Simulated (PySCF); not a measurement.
C₂H₁₀BN, charge +1, doublet, geometry from GFN2-xTB (a state made from the parent by changing its charge; the spin is typed, not shown lowest). Base run: DF-BLYP/6-31G run with PySCF.

The PySCF input:
```python
from pyscf import gto, scf, dft

mol = gto.M(
    atom='''
B     1.273294    0.222891    0.815644
H     1.853108   -0.718091    1.212891
H     1.958738    0.845404    0.038841
H     1.217682    1.243844    1.457145
C    -0.025460   -1.086729   -0.870676
N    -0.140781   -0.157949    0.274805
C    -0.999203    0.988036   -0.080921
H    -1.012485   -1.406646   -1.204334
H     0.475390   -0.589709   -1.699311
H     0.550942   -1.965844   -0.591519
H    -0.619075   -0.673301    1.019560
H    -1.974575    0.646642   -0.426646
H    -0.534863    1.564735   -0.878750
H    -1.147885    1.636318    0.779849
''',
    basis='6-31g',
    charge=1,
    spin=1,
    verbose=4,
)

mf = dft.UKS(mol)
mf.xc = 'blyp'
mf = mf.density_fit(auxbasis='def2-universal-jkfit')
mf.kernel()
mf.analyze()
```

The base run was repeated with changes; each row names its change, and settings that it needs were set with it.

```json
[
 {"change": "base", "basis functions": "56", "E (Eh)": "-161.34084", "HOMO (eV)": "-13.63", "core-seconds (rough)": "10"},
 {"change": "basis = def2-SV(P)", "basis functions": "76", "E (Eh)": "[?]", "HOMO (eV)": "[?]", "core-seconds (rough)": "10"},
 {"change": "basis = 6-31G*", "basis functions": "76", "E (Eh)": "[?]", "HOMO (eV)": "[?]", "core-seconds (rough)": "10"},
 {"change": "basis = cc-pVDZ", "basis functions": "106", "E (Eh)": "-161.37769", "HOMO (eV)": "-13.61", "core-seconds (rough)": "20"},
 {"change": "basis = 6-311G**", "basis functions": "132", "E (Eh)": "-161.43100", "HOMO (eV)": "-13.69", "core-seconds (rough)": "20"},
 {"change": "basis = 6-311++G**", "basis functions": "158", "E (Eh)": "-161.43152", "HOMO (eV)": "-13.69", "core-seconds (rough)": "30"},
 {"change": "basis = def2-SVPD", "basis functions": "160", "E (Eh)": "-161.27058", "HOMO (eV)": "-13.67", "core-seconds (rough)": "20"},
 {"change": "basis = 6-311+G(2d,p)", "basis functions": "[?]", "E (Eh)": "[?]", "HOMO (eV)": "[?]", "core-seconds (rough)": "30"},
 {"change": "basis = aug-cc-pVDZ", "basis functions": "182", "E (Eh)": "-161.39248", "HOMO (eV)": "-13.65", "core-seconds (rough)": "30"},
 {"change": "basis = aug-pcseg-1", "basis functions": "182", "E (Eh)": "-161.35865", "HOMO (eV)": "-13.66", "core-seconds (rough)": "30"},
 {"change": "basis = def2-TZVPD", "basis functions": "[?]", "E (Eh)": "[?]", "HOMO (eV)": "-13.67", "core-seconds (rough)": "60"},
 {"change": "basis = pc-2", "basis functions": "260", "E (Eh)": "-161.45741", "HOMO (eV)": "-13.67", "core-seconds (rough)": "50"},
 {"change": "basis = pcseg-2", "basis functions": "260", "E (Eh)": "-161.45376", "HOMO (eV)": "-13.67", "core-seconds (rough)": "50"}
]
```

Question: Some entries are withheld; supply them.

Answer: 
- basis = def2-SV(P), E (Eh): -161.23176
- basis = def2-SV(P), HOMO (eV): -13.70
- basis = 6-31G*, E (Eh): -161.37745
- basis = 6-31G*, HOMO (eV): -13.60
- basis = 6-311+G(2d,p), basis functions: 168
- basis = 6-311+G(2d,p), E (Eh): -161.43529
- basis = 6-311+G(2d,p), HOMO (eV): -13.68
- basis = def2-TZVPD, basis functions: 238
- basis = def2-TZVPD, E (Eh): -161.44748

Totals compare only among sets that treat the same electrons; sets with core potentials leave the core out.

Open shells are given as the SCF converged; they aren't shown to be the lowest states, and a large step between rows can be another state.
